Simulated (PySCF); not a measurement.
C4H12O2Si, singlet, at a GFN2-xTB geometry, with bond 16-6 at 1.4 times its length.

PySCF was given this input:
```python
from pyscf import gto, scf, mcscf
import numpy

mol = gto.Mole()
mol.atom = '''
    Si    1.39328720    0.68185116    0.54759366
    O     2.79007369    0.43052860   -0.23555445
    O     0.30968948   -0.16499474   -0.30676895
    C    -1.07854826   -0.34847395   -0.17129267
    C    -1.50154092   -1.28253432   -1.31079109
    C    -1.80041815    0.99419189   -0.29706263
    C    -1.39655605   -0.99091239    1.17993338
    H     1.52779767    0.18306554    1.91689473
    H     1.14198271    2.12124766    0.52442429
    H     2.81234132   -0.20389860   -0.94730658
    H    -1.25397058   -0.83140768   -2.26843521
    H    -0.97224113   -2.22855296   -1.22837152
    H    -2.57083108   -1.46998322   -1.27284043
    H    -1.51600411    1.47977927   -1.22710620
    H    -1.52395248    1.64249287    0.53017758
    H    -3.30734328    0.78686047   -0.28502641
    H    -0.82689747   -1.90958484    1.29502368
    H    -1.12665307   -0.31323344    1.98548437
    H    -2.45652424   -1.21983732    1.24807475
'''
mol.basis = 'sto-3g'
mol.verbose = 4
mol.build()

mf = scf.RHF(mol)
mf.kernel()
mc = mcscf.CASSCF(mf, 4, 2)
mc.fix_spin_(ss=0.0)
mc.kernel()
occ = numpy.linalg.eigvalsh(mc.fcisolver.make_rdm1(mc.ci, mc.ncas, mc.nelecas))[::-1]
ss = mc.fcisolver.spin_square(mc.ci, mc.ncas, mc.nelecas)[0]
print('natural occupations', occ.round(4), ' <S^2>', round(ss, 4))
```

Task: What is the computed number of basis functions (CASSCF(2,4)/STO-3G in PySCF)?

Result: 51

Task: Predict the SCF-reference dipole moment from CASSCF(2,4)/STO-3G.

Result: 1.50 D

Task: What SCF-reference Mulliken (on the basis functions themselves) charges in atom order does CASSCF(2,4)/STO-3G give?

Result: Si1 1.07, O2 -0.53, O3 -0.50, C4 0.17, C5 -0.18, C6 -0.13, C7 -0.19, H8 -0.18, H9 -0.18, H10 0.18, H11 0.06, H12 0.06, H13 0.06, H14 0.06, H15 0.05, H16 0.00, H17 0.06, H18 0.05, H19 0.06

Task: Predict the natural occupations of the active orbitals from CASSCF(2,4)/STO-3G. The active space starts from the HOMO and the three lowest virtual orbitals. It wasn't chosen for the stretched bond and may describe other electrons.

Result: 1.98, 0.02, 0.00, 0.00

Task: Predict the SCF-reference HOMO energy from CASSCF(2,4)/STO-3G.

Result: -8.50 eV
